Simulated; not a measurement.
Reactions of C3H6S (`C=CSC`).

Gas-phase electronic energies from the program, PBE0-D4/def2-TZVP geometries. CCSD(T)/CBS adds triple-zeta CCSD(T) − MP2 to the extrapolated MP2 energy (def2 sets, frozen cores). This one scheme is used for every species. For Ga, Ge outer-core shells are correlated without core-valence functions, which leaves a few kJ/mol of doubt a bond. Scalar relativity is left out up to krypton. Each species was taken in one conformer, which may not be the lowest.

(1) Order these by ΔE at CCSD(T)/CBS, lowest first. (Best estimate.)
A. `C=CSC` + `[OH][Al]([OH])[Cl]` → `C[O][Al]([OH])[Cl]` + `C=CS`
B. `C=CSC` + `[NH2][GeH2][F]` → `C=C[NH][GeH2][F]` + CH₃SH
C. `C=CSC` + `[OH][GaH2]` → `C=C[O][GaH2]` + CH₃SH

Largest T1 diagnostic: 0.015, for `C=C[O][GaH2]`.

## Answers

(1) B (+12.1 kJ/mol), C (+29.9 kJ/mol), A (+59.1 kJ/mol).

Wall times of runs on species here: PBE0-D4/def2-TZVP vibrational analysis (8 runs), 7.5 s to 3 min each. They ran on 2 to 4 threads of various AMD EPYC, Arm Neoverse and Intel Xeon processors (where recorded). Some shared hosts; development build.
